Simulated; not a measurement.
Species: Ce V. Configuration: [Xe].

Calculated with a radial shooting solver on a logarithmic mesh with Libxc functionals: scalar-relativistic Kohn-Sham, LDA (Slater exchange, Perdew-Wang correlation), spin-unpolarised, spherical densities, finite nucleus; Fermi nuclear charge, rms radius 4.8771 fm.

Energy parts (Ry):
total: -17701.4221
kinetic: 18756.1986
electron-nucleus: -42715.7783
Hartree: 6660.3969
exchange-correlation: -402.2394

Orbitals (lengths in bohr, moments of r in powers of bohr):
orbital  occ.  eigenvalue (Ry)      <r^4>   <1/r>      <r^2>
1s          2        -2959.726  1.780e-06   63.28  0.0008221
2s          2        -476.7711  0.0002939   14.59    0.01308
2p          6        -427.5815  0.0002148   13.82    0.01042
3s          2        -105.3047    0.01197   5.291    0.08896
3p          6        -89.65529    0.01249   5.013    0.08892
3d         10        -67.35009    0.01036   4.757    0.07592
4s          2        -23.88433     0.3017   2.221     0.4559
4p          6        -18.75007     0.3930   2.051     0.5134
4d         10        -11.34731     0.6381   1.796     0.6293
5s          2         -5.81464      8.070  0.9140      2.374
5p          6         -4.42765      13.29  0.8012      3.021

The highest occupied level is 5p at -60.241 eV. The electron density at the nucleus is 3.961e+05 e/bohr^3 (large components only). The density falls to 0.001 e/bohr^3 at r = 3.30 bohr. For comparison, the ionisation energy in NIST's Atomic Spectra Database is 65.6 eV (semi-empirical). In exact Kohn-Sham theory the highest level is minus the ionisation energy, but local and semilocal functionals leave it too shallow, through self-interaction and a potential that decays too fast; potentials with the right tail come closer.

Cost: the run behind this took 0.14 s of wall time on one thread (processor not recorded).
